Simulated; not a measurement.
CH2FNSi (`F[SiH]1C=N1`). The species carries charge 0 and has multiplicity 1.

Cartesian coordinates in Å:
```
F 1.884 0.642 0.376
Si 0.639 -0.151 -0.207
C -1.017 0.330 0.113
N -0.646 -0.635 0.887
H 1.116 -1.035 -1.273
H -1.977 0.849 0.104
```

**Question.** What are the harmonic wavenumbers in cm⁻¹ at PBE0-D4/def2-TZVP (finite differences of forces, unscaled)? (Best estimate.)

**Answer.** Computed: 288, 300, 574, 726, 805, 839, 856, 983, 1206, 1545, 2325, 3113.

**Question.** Is this a minimum?

**Answer.** Yes, all 12 modes are real.

**Question.** Give the ideal-gas thermochemistry at 298.15 K and 1 bar (rigid rotor, harmonic oscillator; point group C1, symmetry number 1).

**Answer.** Zero-point energy 81.1 kJ/mol; H(298) − E = 94.7 kJ/mol; entropy 282.0 J/(mol·K), of which translation 162.7, rotation 101.0, vibration 18.3; G(298) − E = 10.6 kJ/mol.

**Question.** And at 400, 500, 600, 800 and 1000 K?

**Answer.** 
```tsv
T (K)	H − E (kJ/mol)	S (J/mol/K)	G − E (kJ/mol)
400	102.0	303.1	-19.2
500	110.3	321.6	-50.4
600	119.5	338.2	-83.4
800	139.5	367.0	-154.0
1000	161.3	391.2	-229.9
```

Wall-clock times of runs on this molecule (6 atoms): PBE0-D4/def2-TZVP relaxation, 20 s; PBE0-D4/def2-TZVP vibrational analysis, 59 s. They ran on 2 threads of Arm Neoverse V1. The hosts were shared with other jobs. The program was a development build.
